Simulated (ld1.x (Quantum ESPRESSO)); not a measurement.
astatine (At), TM: configuration errors across variants

- Element: astatine
- Generator: ld1.x (Quantum ESPRESSO) 7.5
- Type: norm-conserving Troullier–Martins (Kleinman–Bylander form)
- Functional: PBE
- Relativity: scalar-relativistic
- Frozen core: [Xe] 4f14
- Valence charge: 17
- Reference configuration: 5d10 6s2 6p5
- Partial waves: 6s (bound): rc 1.60 bohr; 6p (bound): rc 2.00 bohr; 5d (bound): rc 1.80 bohr
- Local potential: the d channel
- Core correction: a·sin(br)/r model core inside 1.10 bohr

All-electron excitation energies from the reference (eV): (1) 5d10 6s2 6p4 10.484; (2) 5d10 6s2 6p3 29.187; (3) 5d10 6s2 6p2 56.813; (4) 5d10 6s1 6p6 12.865; (5) 5d10 6s2 6p4.5 4.267; (6) 5d10 6s2 6p5.3 -1.676.

Tests that are not counted but printed errors over 1 eV. “base”: 5d9 6s2 6p5 (solver errors, printed error -2182 eV). “wave 6s (bound): rc 1.60 bohr becomes 6s (bound): rc 1.26 bohr”: 5d9 6s2 6p5 (pseudo-atom not self-consistent, printed error -2221 eV). “wave 6s (bound): rc 1.60 bohr becomes 6s (bound): rc 1.48 bohr”: 5d9 6s2 6p5 (solver errors, printed error -2184 eV). “wave 6s (bound): rc 1.60 bohr becomes 6s (bound): rc 1.56 bohr”: 5d9 6s2 6p5 (solver errors, printed error -2183 eV). “wave 6s (bound): rc 1.60 bohr becomes 6s (bound): rc 2.04 bohr”: 5d9 6s2 6p5 (solver errors, printed error -2182 eV).

1 further variants failed, have other tests or too few solved ones, and are left out.

A true bound ghost makes a file unfit for plane-wave use even where its test errors are small: the radial tests pick states by their node count and pass the ghost by. Where a test does run into it, the solver fails or the error is huge.

Errors AE − PS in meV (a dash: test not solved or not reliable):

| change | (1) | (2) | (3) | (4) | (5) | (6) | bound ghosts |
| --- | --- | --- | --- | --- | --- | --- | --- |
| base | -7.6 | -24 | -47 | -14 | -2.7 | +0.6 | s, p |
| wave 6s (bound): rc 1.60 bohr becomes 6s (bound): rc 1.26 bohr | -8.2 | -28 | -59 | -52 | -2.8 | +0.6 | s, p |
| wave 6s (bound): rc 1.60 bohr becomes 6s (bound): rc 1.48 bohr | -7.8 | -25 | -50 | -16 | -2.7 | +0.6 | s, p |
| wave 6s (bound): rc 1.60 bohr becomes 6s (bound): rc 1.56 bohr | -7.7 | -25 | -48 | -15 | -2.7 | +0.6 | s, p |
| wave 6s (bound): rc 1.60 bohr becomes 6s (bound): rc 2.04 bohr | -7.6 | -24 | -46 | -15 | -2.7 | +0.6 | s, p |
| wave 6s (bound): rc 1.60 bohr becomes 6s (bound): rc 2.26 bohr | -7.6 | -24 | -45 | -22 | -2.7 | +0.6 | s, p |
| wave 6s (bound): rc 1.60 bohr becomes 6s (bound): rc 2.42 bohr | -7.5 | -23 | -42 | -34 | -2.7 | +0.6 | s, p |

**Question.** Give the same row for: wave 6s (bound): rc 1.60 bohr becomes 6s (bound): rc 1.80 bohr.

**Answer.** -7.6, -24, -46, -13, -2.7, +0.6; bound ghosts: s, p. Not counted: 5d9 6s2 6p5 (solver errors, printed error -2181 eV).

Cost: 8 timed runs behind this took 1.6 to 2.8 s of wall time each (median 1.6 s), on one thread (processor not recorded).
